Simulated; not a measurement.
Cost and result up the ladder for GaMe2Br (C₂H₆BrGa) (10 atoms). The state is a singlet with charge 0. Geometry: r2SCAN-D4/def2-SVP.

```xyz
10

Ga   -0.069    0.448    0.298
C     1.783   -0.154    0.112
H     2.091   -0.094   -0.945
H     1.876   -1.209    0.418
H     2.469    0.457    0.715
C    -1.708   -0.326   -0.436
H    -1.891   -1.312    0.023
H    -1.607   -0.485   -1.522
H    -2.579    0.317   -0.245
Br   -0.364    2.358    1.581
```

The program on 4 threads of Arm Neoverse V2 on a shared host. Times are rough, and most runs start from the orbitals of an earlier one. ωB97M-V/def2-TZVP serves as the yardstick here, not as an exact answer. Differences are given only for rows in sets of like size (and for xTB, whose basis is part of the method), since another set adds its own error. Binding counts from free atoms at the same level (Ga doublet, C triplet, H doublet, Br doublet; other spins of the atoms weren't run), without zero-point energy or a counterpoise term.

HSE06 is defined as in plane-wave codes, on full-range PBE exchange. Correlated methods freeze 20 core orbitals; core or outer-core shells of Ga, Br are correlated, in sets that lack core-valence functions.

Correlated methods converge slowly with the basis.

```
                           level  functions  wall time
                 PBE-D4/def2-SVP        122     0.85 s
           LDA (SPW92)/def2-TZVP        194      0.9 s
                PBE0-D4/def2-SVP        122      1.4 s
                PBE-D4/def2-TZVP        194      1.4 s
               PBE-D4/def2-TZVPD        239      2.2 s
               PBE0-D4/def2-TZVP        194      2.4 s
              BHLYP-D4/def2-TZVP        194      2.5 s
             r2SCAN-D4/def2-TZVP        194      3.2 s
              PBE0-D4/def2-TZVPD        239      3.5 s
HSE06-D4/def2-TZVP (with forces)        194      3.6 s
            r2SCAN-D4/def2-TZVPD        239      4.5 s
               ωB97X-V/def2-TZVP        194      6.5 s
               ωB97M-V/def2-TZVP        194        7 s
               CCSD(T)/def2-TZVP        194       67 s
```

Question: Estimate what each level gives for the binding energy per atom (eV).

Answer: 
| level | binding energy per atom (eV) | difference from ωB97M-V/def2-TZVP (eV) |
| --- | --- | --- |
| PBE-D4/def2-SVP | 3.60 | – |
| LDA (SPW92)/def2-TZVP | 4.00 | 0.45 |
| PBE0-D4/def2-SVP | 3.58 | – |
| PBE-D4/def2-TZVP | 3.59 | 0.04 |
| PBE-D4/def2-TZVPD | 3.59 | 0.04 |
| PBE0-D4/def2-TZVP | 3.56 | 0.02 |
| BHLYP-D4/def2-TZVP | 3.47 | -0.07 |
| r2SCAN-D4/def2-TZVP | 3.57 | 0.03 |
| PBE0-D4/def2-TZVPD | 3.56 | 0.02 |
| HSE06-D4/def2-TZVP (with forces) | 3.56 | 0.02 |
| r2SCAN-D4/def2-TZVPD | 3.57 | 0.03 |
| ωB97X-V/def2-TZVP | 3.56 | 0.01 |
| ωB97M-V/def2-TZVP | 3.54 | 0.00 |
| CCSD(T)/def2-TZVP | 3.46 | -0.09 |
